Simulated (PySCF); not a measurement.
PySCF job for B(H)3(CO) (CH3BO), SMILES B.[C-]#[O+] (of its parts, which are bonded in the computed structure), neutral, multiplicity 1, PBE0/def2-TZVPD. Geometry optimised at PBE-D3(BJ)/def2-TZVP. The isomer is the one that the SMILES or the coordinates give; other isomers of the formula were not compared.

```python
import numpy as np
from pyscf import gto, scf, dft, lo
from pyscf.data import radii
from pyscf.prop.polarizability import rks as pol

mol = gto.M(
    atom='''
    B     0.00000000   -0.00000000   -1.32958149
    H    -1.01630734   -0.58676532   -1.64862199
    H     0.00000000    1.17353064   -1.64862198
    H     1.01630734   -0.58676532   -1.64862199
    O     0.00000000   -0.00000000    1.31816174
    C    -0.00000000    0.00000000    0.17474658
    ''',
    basis='def2-TZVPD',
    charge=0,
    spin=0,
    symmetry=True,
    max_memory=1600,
    verbose=4,
)
mf = dft.RKS(mol, xc='pbe0').density_fit(auxbasis='def2-universal-jkfit')
mf.grids.level = 3
mf.conv_tol = 1e-10
mf.max_cycle = 100
mf.kernel()
mf.analyze()

# [left out here: the lines that compute and print the populations, bond orders and multipoles]
```

It prints:

```
PySCF version 2.14.0

[INPUT] verbose = 4
[INPUT] num. atoms = 6
[INPUT] num. electrons = 22
[INPUT] charge = 0
[INPUT] spin (= nelec alpha-beta = 2S) = 0
[INPUT] symmetry True subgroup None
[INPUT] Mole.unit = angstrom
[INPUT] Symbol           X                Y                Z      unit          X                Y                Z       unit  Magmom
[INPUT]  1 B      0.000000000000   0.000000000000  -1.329581490000 AA    0.000000000000   0.000000000000  -2.512544876391 Bohr   0.0
[INPUT]  2 H     -1.016307340000  -0.586765320000  -1.648621990000 AA   -1.920542530985  -1.108825754193  -3.115444044035 Bohr   0.0
[INPUT]  3 H      0.000000000000   1.173530640000  -1.648621980000 AA    0.000000000000   2.217651508386  -3.115444025138 Bohr   0.0
[INPUT]  4 H      1.016307340000  -0.586765320000  -1.648621990000 AA    1.920542530985  -1.108825754193  -3.115444044035 Bohr   0.0
[INPUT]  5 O      0.000000000000   0.000000000000   1.318161740000 AA    0.000000000000   0.000000000000   2.490964676480 Bohr   0.0
[INPUT]  6 C      0.000000000000   0.000000000000   0.174746580000 AA    0.000000000000   0.000000000000   0.330223177404 Bohr   0.0

nuclear repulsion = 56.4436016988702
point group symmetry = C3v, use subgroup Cs
symmetry origin: [ 0.00000000e+00  0.00000000e+00 -8.58966322e-10]
symmetry axis x: [-2.21737468e-09  1.00000000e+00 -4.04516744e-10]
symmetry axis y: [0.00000000e+00 4.04516744e-10 1.00000000e+00]
symmetry axis z: [ 1.00000000e+00  2.21737468e-09 -8.96965186e-19]
num. orbitals of irrep A' = 93
num. orbitals of irrep A" = 48
number of shells = 55
number of NR pGTOs = 192
number of NR cGTOs = 141
basis = def2-TZVPD
ecp = {}


******** <class 'pyscf.df.df_jk.DFSymAdaptedRKS'> ********
method = DFSymAdaptedRKS
initial guess = minao
damping factor = 0
level_shift factor = 0
DIIS = <class 'pyscf.scf.diis.CDIIS'>
diis_start_cycle = 1
diis_space = 8
diis_damp = 0
SCF conv_tol = 1e-10
SCF conv_tol_grad = None
SCF max_cycles = 100
direct_scf = False
XC library pyscf.dft.libxc version 7.1.2
    S. Lehtola, C. Steigemann, M. J. T. Oliveira, and M. A. L. Marques,  SoftwareX 7, 1–5 (2018)
XC functionals = pbe0
    C. Adamo and V. Barone,  J. Chem. Phys. 110, 6158 (1999)
    M. Ernzerhof and G. E. Scuseria,  J. Chem. Phys. 110, 5029 (1999)
radial grids:
    Treutler-Ahlrichs [JCP 102, 346 (1995); DOI:10.1063/1.469408] (M4) radial grids

becke partition: Becke, JCP 88, 2547 (1988); DOI:10.1063/1.454033
pruning grids: <function nwchem_prune>
grids dens level: 3
symmetrized grids: True
atomic radii adjust function: <function treutler_atomic_radii_adjust>
small_rho_cutoff = 0
Freeze 0 electrons in irreps []
    22 free electrons in irreps A' A"
Set gradient conv threshold to 1e-05
Initial guess from minao.
tot grids = 71672
******** <class 'pyscf.df.df.DF'> ********
auxbasis = def2-universal-jkfit
init E= -140.060638738537
HOMO (A') = -0.389928831925545  LUMO (A") = -0.0819683048715141  gap/eV = 8.38003
cycle= 1 E= -139.773101662583  delta_E= 0.288  |g|= 0.611  |ddm|= 1.82
HOMO (A') = -0.318007224926202  LUMO (A") = -0.0735688026771188  gap/eV = 6.65151
cycle= 2 E= -139.578572480075  delta_E= 0.195  |g|= 1.23  |ddm|= 0.814
HOMO (A') = -0.329199579954011  LUMO (A") = -0.0589449310458735  gap/eV = 7.35400
cycle= 3 E= -139.845623396727  delta_E= -0.267  |g|= 0.167  |ddm|= 0.528
HOMO (A') = -0.353688708320384  LUMO (A") = -0.0524480245243971  gap/eV = 8.19718
cycle= 4 E= -139.853162714219  delta_E= -0.00754  |g|= 0.0409  |ddm|= 0.124
HOMO (A') = -0.354005186125121  LUMO (A") = -0.0589896064603544  gap/eV = 8.02778
cycle= 5 E= -139.853528529677  delta_E= -0.000366  |g|= 0.0102  |ddm|= 0.0263
HOMO (A') = -0.352753372319871  LUMO (A") = -0.0565818178619267  gap/eV = 8.05924
cycle= 6 E= -139.853556843272  delta_E= -2.83e-05  |g|= 0.00151  |ddm|= 0.00793
HOMO (A') = -0.352641007129129  LUMO (A") = -0.0567166604226168  gap/eV = 8.05251
cycle= 7 E= -139.85355749106  delta_E= -6.48e-07  |g|= 7.8e-05  |ddm|= 0.00128
HOMO (A') = -0.352649862741121  LUMO (A") = -0.0567182621204061  gap/eV = 8.05271
cycle= 8 E= -139.853557492779  delta_E= -1.72e-09  |g|= 1.97e-05  |ddm|= 8.35e-05
HOMO (A') = -0.352648236915432  LUMO (A") = -0.0567202254446589  gap/eV = 8.05261
cycle= 9 E= -139.853557492911  delta_E= -1.32e-10  |g|= 2.23e-06  |ddm|= 2.32e-05
HOMO (A') = -0.352648386469205  LUMO (A") = -0.0567204455743001  gap/eV = 8.05261
cycle= 10 E= -139.853557492912  delta_E= -7.96e-13  |g|= 5.74e-07  |ddm|= 2.67e-06
HOMO (A') = -0.352648304046976  LUMO (A") = -0.0567204926089698  gap/eV = 8.05261
Extra cycle  E= -139.853557492912  delta_E= -3.41e-13  |g|= 1.26e-06  |ddm|= 9.43e-07
converged SCF energy = -139.853557492912
**** SCF Summaries ****
Total Energy =                        -139.853557492912472
Nuclear Repulsion Energy =              56.443601698870197
One-electron Energy =                 -300.071418777508939
Two-electron Energy =                  103.774259585726284
Two-electron Coulomb Energy =          122.687951923769305
[...]
MO #112 (A' #74), energy= 3.04148782081675 occ= 0
MO #113 (A" #39), energy= 3.04148805016993 occ= 0
MO #114 (A" #40), energy= 3.14929587319172 occ= 0
MO #115 (A' #75), energy= 3.14929728898222 occ= 0
MO #116 (A" #41), energy= 3.35580120215061 occ= 0
MO #117 (A' #76), energy= 3.35580620730803 occ= 0
MO #118 (A' #77), energy= 3.36844965192517 occ= 0
MO #119 (A' #78), energy= 3.44366422466478 occ= 0
MO #120 (A" #42), energy= 3.4971937450716 occ= 0
MO #121 (A' #79), energy= 3.49719387912993 occ= 0
MO #122 (A' #80), energy= 3.65679266000072 occ= 0
MO #123 (A" #43), energy= 4.02594119188858 occ= 0
MO #124 (A' #81), energy= 4.02594288870265 occ= 0
MO #125 (A' #82), energy= 4.39102001193489 occ= 0
MO #126 (A' #83), energy= 4.63638712630663 occ= 0
MO #127 (A" #44), energy= 5.0658592889899 occ= 0
MO #128 (A' #84), energy= 5.06618824812514 occ= 0
MO #129 (A" #45), energy= 5.52919660528954 occ= 0
MO #130 (A' #85), energy= 5.52919875484364 occ= 0
MO #131 (A' #86), energy= 6.38393672203667 occ= 0
MO #132 (A" #46), energy= 6.3839518952311 occ= 0
MO #133 (A" #47), energy= 6.4549446927247 occ= 0
MO #134 (A' #87), energy= 6.45494587727432 occ= 0
MO #135 (A' #88), energy= 6.62489553814375 occ= 0
MO #136 (A" #48), energy= 6.8191337151421 occ= 0
MO #137 (A' #89), energy= 6.81913397414991 occ= 0
MO #138 (A' #90), energy= 7.20537690483902 occ= 0
MO #139 (A' #91), energy= 15.2007700749549 occ= 0
MO #140 (A' #92), energy= 23.2214519501873 occ= 0
MO #141 (A' #93), energy= 44.1391380186225 occ= 0
 ** Mulliken pop on meta-lowdin orthogonal AOs  **
 ** Mulliken pop  **
pop of  0 B 1s            1.99972
pop of  0 B 2s            0.84475
pop of  0 B 3s            0.00313
pop of  0 B 4s            0.00091
pop of  0 B 5s            0.00108
pop of  0 B 6s            0.00013
pop of  0 B 2px           0.98608
pop of  0 B 2py           0.98608
pop of  0 B 2pz           0.74272
pop of  0 B 3px           0.00401
pop of  0 B 3py           0.00401
pop of  0 B 3pz           0.00479
pop of  0 B 4px           0.00001
pop of  0 B 4py           0.00001
pop of  0 B 4pz           0.00417
pop of  0 B 3dxy          0.00156
pop of  0 B 3dyz          0.00060
pop of  0 B 3dz^2         0.00250
pop of  0 B 3dxz          0.00060
pop of  0 B 3dx2-y2       0.00156
pop of  0 B 4dxy          0.00013
pop of  0 B 4dyz          0.00030
pop of  0 B 4dz^2         0.00030
pop of  0 B 4dxz          0.00030
pop of  0 B 4dx2-y2       0.00013
pop of  0 B 5dxy          0.00001
pop of  0 B 5dyz          0.00031
pop of  0 B 5dz^2         0.00187
pop of  0 B 5dxz          0.00031
pop of  0 B 5dx2-y2       0.00001
pop of  0 B 4f-3          0.00065
pop of  0 B 4f-2          0.00000
pop of  0 B 4f-1          0.00015
pop of  0 B 4f+0          0.00076
pop of  0 B 4f+1          0.00015
pop of  0 B 4f+2          0.00000
pop of  0 B 4f+3          0.00000
pop of  1 H 1s            0.92658
pop of  1 H 2s            0.00277
pop of  1 H 3s            0.00070
pop of  1 H 2px           0.00055
pop of  1 H 2py           0.00034
pop of  1 H 2pz           0.00060
pop of  1 H 3px           0.00032
pop of  1 H 3py           0.00063
pop of  1 H 3pz           0.00076
pop of  2 H 1s            0.92658
pop of  2 H 2s            0.00277
pop of  2 H 3s            0.00070
pop of  2 H 2px           0.00023
pop of  2 H 2py           0.00066
pop of  2 H 2pz           0.00060
pop of  2 H 3px           0.00079
pop of  2 H 3py           0.00017
pop of  2 H 3pz           0.00076
pop of  3 H 1s            0.92658
pop of  3 H 2s            0.00277
pop of  3 H 3s            0.00070
pop of  3 H 2px           0.00055
pop of  3 H 2py           0.00034
pop of  3 H 2pz           0.00060
pop of  3 H 3px           0.00032
pop of  3 H 3py           0.00063
pop of  3 H 3pz           0.00076
pop of  4 O 1s            1.99995
pop of  4 O 2s            1.64113
pop of  4 O 3s            0.00819
pop of  4 O 4s            0.00045
pop of  4 O 5s            0.00039
pop of  4 O 6s            0.00022
pop of  4 O 2px           1.46354
pop of  4 O 2py           1.46354
pop of  4 O 2pz           1.54452
pop of  4 O 3px           0.00368
pop of  4 O 3py           0.00368
pop of  4 O 3pz           0.00224
pop of  4 O 4px           0.00023
pop of  4 O 4py           0.00023
pop of  4 O 4pz           0.00052
pop of  4 O 5px           0.00001
pop of  4 O 5py           0.00001
pop of  4 O 5pz           0.00015
pop of  4 O 3dxy          0.00000
pop of  4 O 3dyz          0.00386
pop of  4 O 3dz^2         0.01316
pop of  4 O 3dxz          0.00386
pop of  4 O 3dx2-y2       0.00000
pop of  4 O 4dxy          0.00000
pop of  4 O 4dyz          0.00001
pop of  4 O 4dz^2         0.00199
pop of  4 O 4dxz          0.00001
pop of  4 O 4dx2-y2       0.00000
pop of  4 O 5dxy          0.00000
pop of  4 O 5dyz          0.00043
pop of  4 O 5dz^2         0.00019
pop of  4 O 5dxz          0.00043
pop of  4 O 5dx2-y2       0.00000
pop of  4 O 4f-3          0.00000
pop of  4 O 4f-2          0.00000
pop of  4 O 4f-1          0.00026
pop of  4 O 4f+0          0.00104
pop of  4 O 4f+1          0.00026
pop of  4 O 4f+2          0.00000
pop of  4 O 4f+3          0.00000
pop of  5 C 1s            1.99991
pop of  5 C 2s            1.07616
pop of  5 C 3s            0.01054
pop of  5 C 4s            0.00137
pop of  5 C 5s            0.00048
pop of  5 C 6s            0.00020
pop of  5 C 2px           0.66205
pop of  5 C 2py           0.66205
pop of  5 C 2pz           0.99552
pop of  5 C 3px           0.00445
pop of  5 C 3py           0.00445
pop of  5 C 3pz           0.00981
pop of  5 C 4px           0.00026
pop of  5 C 4py           0.00026
pop of  5 C 4pz           0.00196
pop of  5 C 3dxy          0.00015
pop of  5 C 3dyz          0.00286
pop of  5 C 3dz^2         0.00296
pop of  5 C 3dxz          0.00286
pop of  5 C 3dx2-y2       0.00015
pop of  5 C 4dxy          0.00007
pop of  5 C 4dyz          0.00143
pop of  5 C 4dz^2         0.00036
pop of  5 C 4dxz          0.00143
pop of  5 C 4dx2-y2       0.00007
pop of  5 C 5dxy          0.00001
pop of  5 C 5dyz          0.00054
pop of  5 C 5dz^2         0.00033
pop of  5 C 5dxz          0.00054
pop of  5 C 5dx2-y2       0.00001
pop of  5 C 4f-3          0.00000
pop of  5 C 4f-2          0.00002
pop of  5 C 4f-1          0.00095
pop of  5 C 4f+0          0.00306
pop of  5 C 4f+1          0.00095
pop of  5 C 4f+2          0.00002
pop of  5 C 4f+3          0.00000
 [note: PySCF takes these on meta-Lowdin orbitals]
 ** Mulliken atomic charges  **
charge of    0B =     -0.59378
charge of    1H =      0.06674
charge of    2H =      0.06674
charge of    3H =      0.06674
charge of    4O =     -0.15819
charge of    5C =      0.55174
Dipole moment(X, Y, Z, Debye): -0.00000, -0.00000,  1.20687
Mulliken charges [-0.3983  0.0486  0.0486  0.0486 -0.1638  0.4162] spin [0. 0. 0. 0. 0. 0.]
lowdin charges [-0.3264  0.0565  0.0565  0.0565  0.2394 -0.0826] spin [0. 0. 0. 0. 0. 0.]
meta_lowdin charges [-0.5938  0.0667  0.0667  0.0667 -0.1582  0.5517] spin [0. 0. 0. 0. 0. 0.]
IAO charges [-0.5657  0.0673  0.0673  0.0673 -0.1772  0.5409] spin [0. 0. 0. 0. 0. 0.]
bond order B1-H2: Mayer 0.871, Wiberg (Lowdin) 0.760
bond order B1-H3: Mayer 0.871, Wiberg (Lowdin) 0.760
bond order H2-H3: Mayer -0.005, Wiberg (Lowdin) 0.113
bond order B1-H4: Mayer 0.871, Wiberg (Lowdin) 0.760
bond order H2-H4: Mayer -0.005, Wiberg (Lowdin) 0.113
bond order H3-H4: Mayer -0.005, Wiberg (Lowdin) 0.113
bond order B1-O5: Mayer 0.067, Wiberg (Lowdin) 0.412
bond order B1-C6: Mayer 1.136, Wiberg (Lowdin) 1.440
bond order H2-C6: Mayer 0.101, Wiberg (Lowdin) 0.274
bond order H3-C6: Mayer 0.101, Wiberg (Lowdin) 0.274
bond order H4-C6: Mayer 0.101, Wiberg (Lowdin) 0.274
bond order O5-C6: Mayer 2.347, Wiberg (Lowdin) 3.220
dipole / D [-0.     -0.      1.2069] traceless quadrupole (Buckingham) / D A [[ 1.6696 -0.     -0.    ]
 [-0.      1.6696 -0.    ]
 [-0.     -0.     -3.3393]]
ESP charges [-0.3652  0.0186  0.019   0.0186 -0.1642  0.4731]
Isotropic polarizability 34.2856712458
Polarizability anisotropy 17.9016467301
```

The run converged.

Cost: very roughly 20 core-seconds.
